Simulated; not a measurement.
Ni3+, configuration [Ar] 3d7 (the NIST ground configuration). All-electron calculation, scalar-relativistic Kohn-Sham, BP86, spin-polarised, spherical densities, finite nucleus; open shells are filled with parallel spins first; Fermi nuclear charge, rms radius 3.7757 fm. Program: a radial shooting solver on a logarithmic mesh with Libxc functionals.

Radial electron density D(r) = 4 pi r^2 rho(r):

```
   r/bohr * D(r) (the largest magnitude, 38.5, reaches the edge; | marks zero)
 0.007543 |          *
 0.009822 |               *
  0.01279 |                      *
  0.01652 |                             *
  0.02151 |                                      *
  0.02801 |                                             *
  0.03648 |                                                *
   0.0475 |                                              *
  0.06135 |                                         *
  0.07989 |                                     *
    0.104 |                                         *
   0.1355 |                                                  *
    0.175 |                                                      *
   0.2278 |                                              *
   0.2967 |                              *
   0.3863 |                      *
    0.499 |                         *
   0.6498 |                            *
   0.8461 |                     *
    1.102 |           *
    1.423 |    *
    1.853 |*
    2.413 *
    3.142 *
    4.059 *
```

D(r) has 3 maxima, at r = 0.0377, 0.172, 0.624 bohr, and minima at 0.0818, 0.396 bohr, inside which lie 2.11, 10.77 electrons.

The run behind this took 0.18 s on one thread (processor not recorded).
